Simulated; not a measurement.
Results of a calculation; reference values are marked as such.
Kinetic energies: the exact non-interacting value of the Kohn-Sham orbitals and orbital-free approximations, as 100 (|E| - |E exact|)/|E exact|, negative where the magnitude is too small. Species: Xe [Xe]; Si3+ [Ne] 3s1; Og [Rn] 5f14 6d10 7s2 7p6; Si11+ [He] 2s1. Code: a radial shooting solver on a logarithmic mesh with Libxc functionals. Model: non-relativistic Kohn-Sham, exchange-only LDA, spin-polarised, spherical densities, point nucleus. Every spin shell is full or empty, so the densities are truly spherical. Functionals are evaluated on that one density, not self-consistently.

functional            Xe     Si3+       Og    Si11+
exact (hartree)  7223.66  285.174  46303.5  205.254
Thomas-Fermi       -5.19    -7.56    -4.08    -9.94
von Weizsacker    -59.52   -36.25   -68.96    -6.94
TF + vW           +35.29   +56.19   +26.96   +83.12
TF + vW/9          -0.69    -0.48    -0.63    +0.40
TF + vW/5          +2.91    +5.19    +2.13    +8.67
LC94               +0.05    +0.17    +0.03    +0.21
APBEK              +0.10    +0.30    +0.03    +0.16
Perdew 92          -0.68    -0.46    -0.62    +0.42
Thakkar            -0.62    +0.01    -0.89    +0.39
Pearson            -0.91    -1.72    -0.74    -4.04
LKT               +18.58   +32.63   +13.74   +54.84
PG1               +14.57   +26.60   +10.67   +47.63
DePristo-Kress     -0.12    +0.09    -0.22    -0.14
Ernzerhof          -0.43    +0.28    -0.46    +3.21

Cost: 4 timed runs behind this took 0.06 to 0.34 s of wall time each, on one thread (processor not recorded).
